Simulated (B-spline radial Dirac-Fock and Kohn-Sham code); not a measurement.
## Binding energies of At⁺

System: At⁺, configuration [Xe] 4f14 5d10 6s1 6p5 (an excited configuration); nuclear rms radius 5.5391 fm (A = 210).

The computed values come from an atomic code on a B-spline grid: ΔSCF Dirac-Fock with Breit, self-energy and vacuum polarisation, finite nucleus, configuration average. Correlation and solid-state effects are left out. Energies are counted from the vacuum level. Subshells whose hole state is unreliable or did not converge are left out.

All terms are in eV, carry their sign (relaxation lowers the binding energy) and add up to the binding energy; ⟨r⟩ is the mean radius of the orbital in the initial state.

```
  subshell  −ε (Koopmans)  relaxation    Gaunt  retardation  self-energy  vacuum polarisation  binding energy  ⟨r⟩ (bohr)
    K (1s)        96395.5      -98.32  -403.33        38.27      -249.53                55.87         95738.4       0.015
   L1 (2s)        17639.9      -59.05   -46.88         3.50       -38.74                 8.26         17506.9       0.064
L2 (2p1/2)        16933.6      -64.31   -79.89         8.08        -2.02                 0.69         16796.2       0.052
L3 (2p3/2)        14330.0      -59.58   -52.49        11.95        -3.35                -0.26         14226.2       0.061
   M1 (3s)         4387.5      -33.26    -8.81         0.61        -9.05                 1.90          4338.9       0.165
M2 (3p1/2)         4069.5      -34.61   -15.31         1.30        -0.68                 0.17          4020.3       0.156
M3 (3p3/2)         3475.5      -32.00    -9.62         2.32        -0.86                -0.08          3435.3       0.173
M4 (3d3/2)         2963.5      -35.40    -6.73         0.62         0.62                -0.09          2922.6       0.150
M5 (3d5/2)         2839.7      -34.51    -4.62         0.68         0.29                -0.08          2801.5       0.155
   N1 (4s)         1083.0      -14.80    -1.83         0.12        -2.32                 0.49          1064.7       0.363
N2 (4p1/2)          942.7      -14.77    -3.32         0.27        -0.13                 0.04           924.8       0.363
N3 (4p3/2)          792.4      -13.33    -1.84         0.52        -0.17                -0.03           777.5       0.397
N4 (4d3/2)          564.6      -13.40    -0.92         0.06         0.18                -0.03           550.5       0.399
N5 (4d5/2)          536.3      -12.95    -0.44         0.08         0.10                -0.02           523.0       0.410
N6 (4f5/2)          237.9      -13.24     0.26        -0.09         0.14                -0.02           224.9       0.414
N7 (4f7/2)          231.2      -13.01     0.46        -0.09         0.11                -0.02           218.7       0.419
O2 (5p1/2)          171.4       -4.74    -0.53         0.03        -0.01                 0.01           166.1       0.842
O4 (5d3/2)          62.92       -3.39    -0.01        -0.01         0.04                -0.01           59.56       1.093
O5 (5d5/2)          58.71       -3.21     0.06        -0.01         0.03                -0.01           55.58       1.128
   P1 (6s)          36.02       -0.79    -0.02         0.00        -0.08                 0.02           35.15       1.951
 P2,3 (6p)          18.70       -0.52    -0.02         0.00         0.00                 0.00           18.16       2.560
```

For the deepest level, K (1s), the Breit terms make up -0.381 % of the binding energy, QED -0.202 % and orbital relaxation -0.103 %.

Spin-orbit splittings: 2p 2570.0 eV, 3p 585.1 eV, 3d 121.1 eV, 4p 147.2 eV, 4d 27.44 eV, 4f 6.27 eV, 5d 3.98 eV.
